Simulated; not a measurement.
Values are calculated unless marked as measured or tabulated.
Dispersion coefficients C6 (hartree bohr^6) between ground-configuration atoms and ions, from the Casimir-Polder integral (3/pi) of alpha_A(iw) alpha_B(iw). Code: a radial shooting solver on a logarithmic mesh with Libxc functionals. Model: scalar-relativistic Kohn-Sham, LB94 model potential, spin-unpolarised, spherical densities, finite nucleus; Fermi nuclear charge, rms radius of each element as measured or else 0.836 A^(1/3) + 0.57 fm. Response by self-consistent Sternheimer equations with the Hartree and adiabatic LDA kernel, the relativistic mass of each level held fixed and spin-orbit coupling left out. For heavy and open-shell atoms this level of theory can miss by tens of per cent.

| C6 | In2+ | Ag3+ | Ir3+ | Tm | Tm2+ | W | Ti | Nb2+ | Ir2+ |
|---|---|---|---|---|---|---|---|---|---|
| In2+ | 51.28 |  |  |  |  |  |  |  |  |
| Ag3+ | 29.45 | 18.56 |  |  |  |  |  |  |  |
| Ir3+ | 42.62 | 26.16 | 37.17 |  |  |  |  |  |  |
| Tm | 213.1 | 101.6 | 154.7 | 1239 |  |  |  |  |  |
| Tm2+ | 42.11 | 25.72 | 36.57 | 156.0 | 36.02 |  |  |  |  |
| W | 166.4 | 84.77 | 127.0 | 846.6 | 126.7 | 614.2 |  |  |  |
| Ti | 171.5 | 80.95 | 123.7 | 999.6 | 124.8 | 684.9 | 807.5 |  |  |
| Nb2+ | 52.53 | 30.29 | 43.85 | 214.1 | 43.25 | 169.0 | 172.4 | 54.03 |  |
| Ir2+ | 56.35 | 33.56 | 48.13 | 216.3 | 47.40 | 174.4 | 173.7 | 57.99 | 62.96 |

Static polarisabilities (bohr^3): In2+ ([Kr] 4d10 5s1) 10.74, Ag3+ ([Kr] 4d8) 4.067, Ir3+ ([Xe] 4f14 5d6) 6.543, Tm ([Xe] 4f13 6s2) 100.5, Tm2+ ([Xe] 4f13) 6.992, W ([Xe] 4f14 5d4 6s2) 54.23, Ti ([Ar] 3d2 4s2) 78.88, Nb2+ ([Kr] 4d3) 10.40, Ir2+ ([Xe] 4f14 5d7) 9.739. The combination rule 2 Ca Cb / ((alpha_b/alpha_a) Ca + (alpha_a/alpha_b) Cb) gives 33.04 for Ag3+-Ir2+, against 33.56 from the integral.

Timing: 9 timed runs behind this took 0.34 to 3 s of wall time each (median 0.7 s), on one thread (processor not recorded).
